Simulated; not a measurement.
Reaction (ligand exchange at a Ga–C bond): `C#[C][GaH][Cl]` + `CCNC` → `CC[N](C)[GaH][Cl]` + `C#C`

Calculated with an electronic-structure code (gas phase, PBE0-D4/def2-TZVP geometries, no zero-point term in ΔE). CCSD(T)/CBS adds triple-zeta CCSD(T) − MP2 to the extrapolated MP2 energy (def2 sets, frozen cores). This one scheme is used for every species. Functionals use def2-TZVPP. B3LYP here is the variant with VWN-RPA as its local correlation; programs differ in this. For Ga outer-core shells are correlated without core-valence functions, which leaves a few kJ/mol of doubt a bond. Scalar relativity is left out up to krypton. Each species was taken in one conformer, which may not be the lowest.

```tsv
level	ΔE (kJ/mol)	difference from CCSD(T)/CBS
PBE-D4	-14.6	2.8
r2SCAN-D4	-12.2	5.2
B3LYP-D4	-15.8	1.6
ωB97M-V	-10.2	7.2
B2PLYP	-9.3	8.1
PBE	-7.0	10.4
HF/def2-TZVPP	11.1	28.5
SCS-MP2/def2-TZVPP	-12.0	5.4
MP2/def2-QZVPP	-18.5	-1.1
HF/CBS(def2)	10.4	27.8
CCSD(T)/CBS	-17.4	0
```

Largest T1 diagnostic among the species: 0.013.

From PBE to PBE0 (25 % exact exchange), in def2-TZVPP and without D4, ΔE moves by +3.8 kJ/mol. The D4 term adds −12.0 kJ/mol with B3LYP and −6.8 kJ/mol with PBE0; it sums over pairs of atoms, weighted by their polarisabilities, and B3LYP, whose exchange is more repulsive, gets the larger term. In def2-TZVPP, CCSD(T) changes the Hartree–Fock value by −25.1 kJ/mol (the triples alone add −3.4 kJ/mol) and MP2 changes it by −27.4 kJ/mol.

CCSD(T)/CBS has its own doubt, a few kJ/mol and more with outer-core shells, so smaller differences from it don't rank the levels.

Wall-clock times of runs on species here (4 to 15 atoms): PBE-D4/def2-TZVPP single point (4 runs), 0.4 to 13 s each on 2 to 4 threads, plus one NVIDIA H100 GPU for one of the runs; PBE0-D4/def2-TZVP vibrational analysis (3 runs), 6 s to 2 min each on 2 to 4 threads. The processor was AMD EPYC 7R13 (where recorded). Some hosts and some GPUs were shared, so the times are rough. The program was a development build.
